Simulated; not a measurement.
Question: Rg I, 111 electrons, occupied as [Rn] 5f14 6d10 7s1 (a chosen configuration; the ground configuration is not known). Method: non-relativistic Kohn-Sham, TPSS, spin-polarised, spherical densities, point nucleus; open shells are filled with parallel spins first (spin-orbit coupling, left out, can overturn this in heavy ions); meta-GGA in the generalised Kohn-Sham scheme; relativity is left out, which matters for an element this heavy; computed with a radial shooting solver on a logarithmic mesh with Libxc functionals. Some entries of the table are withheld. Estimate them.

orbital  occ.  eigenvalue (eV)  r(max) (bohr)
1s up       1        -148411.0       0.009039
1s down     1        -148411.0       0.009039
2s down     1        -26737.76        0.04865
2s up       1        -26737.76        0.04865
2p up       3        -26023.03        0.03758
2p down     3        -26023.03        0.03758
3s up       1        -7176.744         0.1300
3s down     1        -7176.742         0.1300
3p up       3        -6813.346         0.1213
3p down     3        -6813.344         0.1213
3d up       5        -6136.333        0.09388
3d down     5        -6136.333        0.09388
4s up       1        -2009.364         0.2767
4s down     1        -2009.361         0.2767
4p up       3        -1830.540         0.2721
4p down     3        -1830.537         0.2721
4d up       5        -1495.179         0.2580
4d down     5        -1495.178         0.2580
4f up       7        -1023.226         0.2118
4f down     7        -1023.224         0.2118
5s up       1        -482.1000         0.5426
5s down     1        -482.0971         0.5426
5p up       3        -404.1615         0.5511
5p down     3        -404.1573         0.5511
5d up       5        -262.8418         0.5689
5d down     5        -262.8348         0.5689
5f up       7         -82.8666         0.6068
5f down     7         -82.8554         0.6068
6s down     1              (1)          1.103
6s up       1              (2)          1.103
6p up       3              (3)          1.174
6p down     3              (4)          1.175
6d up       5          -8.6781          1.415
6d down     5          -8.4911          1.411
7s up       1          -3.8562            (5)
7s down     0          -3.1492            (6)

Answer: 
(1) 6s down eigenvalue (eV): -71.7835
(2) 6s up eigenvalue (eV): -71.7828
(3) 6p up eigenvalue (eV): -46.7063
(4) 6p down eigenvalue (eV): -46.6949
(5) 7s up r(max) (bohr): 2.974
(6) 7s down r(max) (bohr): 2.979

Time and hardware: the calculation behind this took 0.37 s of wall time on one thread (processor not recorded).
